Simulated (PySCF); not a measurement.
Mayer bond orders and bond lengths

Zr(C5H4I)Cl3, C₅H₄Cl₃IZr (singlet state).
Cartesian coordinates in Å at the PBE0-D3(BJ)/def2-SVP level; atoms count from 1:
```xyz
14
C5H4Cl3IZr angstrom
Zr     0.0854    0.0331   -1.3539
C      0.5028   -0.9643    0.8925
I      1.5563   -2.7520    0.9857
C     -0.9046   -0.8417    0.7696
C     -1.2046    0.5399    0.7211
C      0.0105    1.2628    0.8170
C      1.0724    0.3341    0.9239
H     -1.6133   -1.6653    0.7075
H     -2.1976    0.9738    0.6060
H      0.1127    2.3473    0.7892
H      2.1337    0.5634    0.9997
Cl     2.3171    0.0580   -2.0986
Cl    -0.9362    1.8915   -2.3653
Cl    -0.9540   -1.8244   -2.3513
```

Bond orders from the PBE0/pcSseg-1 (def2-TZVP on I, def2-TZVP on Zr) density (PySCF). Isolated species at its PBE0-D3(BJ)/def2-SVP geometry, gas phase. Atoms past krypton carry effective core potentials; spin–orbit coupling is left out.

(1) Set the Mayer orders of the bonds beside their lengths.

Results:

(1) 
```json
{"bond": "Zr1–C2", "length (Å)": "2.493", "Mayer order": "0.303"}
{"bond": "Zr1–C4", "length (Å)": "2.501", "Mayer order": "0.311"}
{"bond": "Zr1–C5", "length (Å)": "2.495", "Mayer order": "0.335"}
{"bond": "Zr1–C6", "length (Å)": "2.496", "Mayer order": "0.335"}
{"bond": "Zr1–C7", "length (Å)": "2.501", "Mayer order": "0.311"}
{"bond": "Zr1–Cl12", "length (Å)": "2.353", "Mayer order": "1.109"}
{"bond": "Zr1–Cl13", "length (Å)": "2.350", "Mayer order": "1.104"}
{"bond": "Zr1–Cl14", "length (Å)": "2.351", "Mayer order": "1.112"}
{"bond": "C2–I3", "length (Å)": "2.077", "Mayer order": "1.126"}
{"bond": "C2–C4", "length (Å)": "1.418", "Mayer order": "1.173"}
{"bond": "C2–C7", "length (Å)": "1.418", "Mayer order": "1.172"}
{"bond": "C4–C5", "length (Å)": "1.415", "Mayer order": "1.222"}
{"bond": "C4–H8", "length (Å)": "1.088", "Mayer order": "0.998"}
{"bond": "C5–C6", "length (Å)": "1.417", "Mayer order": "1.221"}
{"bond": "C5–H9", "length (Å)": "1.090", "Mayer order": "0.974"}
{"bond": "C6–C7", "length (Å)": "1.415", "Mayer order": "1.222"}
{"bond": "C6–H10", "length (Å)": "1.090", "Mayer order": "0.974"}
{"bond": "C7–H11", "length (Å)": "1.088", "Mayer order": "0.998"}
```

Bonds between the same two heavy elements. C–Zr: lowest Zr1–C2 (0.303, 2.493 Å), highest Zr1–C5 and Zr1–C6 (0.335, 2.495 Å); in 1 of the 10 pairs the longer bond (by over 0.003 Å) has the higher order (by 0.02 or more). Cl–Zr: all 3 within 0.02 of one another (1.104 to 1.112). C–C: lowest C2–C7 and C2–C4 (1.172, 1.418 Å), highest C4–C5, C6–C7 and C5–C6 (1.222, 1.415 Å). Bonds named together lie within 0.004.

Sum the orders of all bonds at each heavy atom with more than one neighbour.

Zr1 4.920, C2 3.774, C4 3.704, C5 3.752, C6 3.752, C7 3.703. Orders between atoms that aren't bonded are not in these sums.

Mayer orders depend on the basis set.

Run time: the PySCF run behind this (14 atoms in its input) took 1.8 min of wall time on one thread of Arm Neoverse V1, with a peak memory of 1.5 GiB. The host was shared with other jobs, which can slow a run.
